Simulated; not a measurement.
Geometry optimisation, RKS PBE/def2-SVP.

The input (input.yaml):

```yaml
crystal:
  periodic: [false, false, false]
  atoms:
    - { symbol: "N", position_ang: [-0.1159, 1.3415, 1.4032] }
    - { symbol: C, position_ang: [-0.8782, 0.9116, 0.2007] }
    - { symbol: C, position_ang: [-0.1128, -0.0809, -0.6793] }
    - { symbol: Si, position_ang: [0.3068, -1.7579, 0.079] }
    - { symbol: S, position_ang: [1.5306, 0.6317, -1.2175] }
    - { symbol: H, position_ang: [0.7431, 1.7761, 1.1009] }
    - { symbol: H, position_ang: [-0.645, 2.171, 1.8078] }
    - { symbol: H, position_ang: [-1.7838, 0.4816, 0.5138] }
    - { symbol: H, position_ang: [-1.1318, 1.8052, -0.3668] }
    - { symbol: H, position_ang: [-0.6541, -0.2421, -1.5605] }
    - { symbol: H, position_ang: [0.8566, -2.6504, -0.9149] }
    - { symbol: H, position_ang: [1.1489, -1.7268, 1.2846] }
    - { symbol: H, position_ang: [-1.1047, -2.3828, 0.4436] }
    - { symbol: H, position_ang: [1.8272, -0.3071, -2.0658] }
basis:
  gaussian: { orbitals: def2-SVP }
hamiltonian:
  xc: pbe
relax:
  f_tol: 0.015
  max_steps: 40
```

Launched with:

```bash
$ dft run input.yaml --threads 2 --pin off --max-ram 3072MiB --backend cpu --events-out ev --progress --plain --runs-dir out
```

**Question.** Where does it end, and by what steps?

**Answer.** It converged. After 13 steps the energy has fallen by 0.546 eV; H13 moved furthest, 0.60 Å.

```
step  energy less start (eV)  largest force component (eV/Å)  accepted
   0                  0.0000                           2.574       yes
   1                 -0.4155                           0.801       yes
   2                 -0.4812                           0.444       yes
   3                 -0.5000                           0.163       yes
   4                 -0.5159                           0.170       yes
   5                 -0.5226                           0.673       yes
   6                 -0.5387                           0.162       yes
   7                 -0.5436                           0.115       yes
   8                 -0.5393                           0.123        no
   9                 -0.5455                           0.024       yes
  10                 -0.5457                           0.030       yes
  11                 -0.5458                           0.017       yes
  12                 -0.5458                           0.024       yes
  13                 -0.5458                           0.006       yes
```

```xyz
14
Properties=species:S:1:pos:R:3
N -0.195 1.040 1.363
C -0.877 0.986 0.075
C -0.168 -0.025 -0.836
Si 0.260 -1.610 0.157
S 1.371 0.766 -1.513
H 0.752 1.421 1.229
H -0.680 1.666 2.017
H -1.914 0.618 0.241
H -0.979 1.970 -0.455
H -0.823 -0.287 -1.694
H 0.605 -2.670 -0.865
H 1.458 -1.454 1.046
H -0.938 -2.085 0.933
H 2.115 -0.365 -1.668
```

Whether the end is a true minimum wasn't checked by a vibrational analysis.

The run took 29 s on 2 threads of Intel(R) Xeon(R) Platinum 8488C (Sapphire Rapids), on a shared host, peak memory 0.2 GiB.
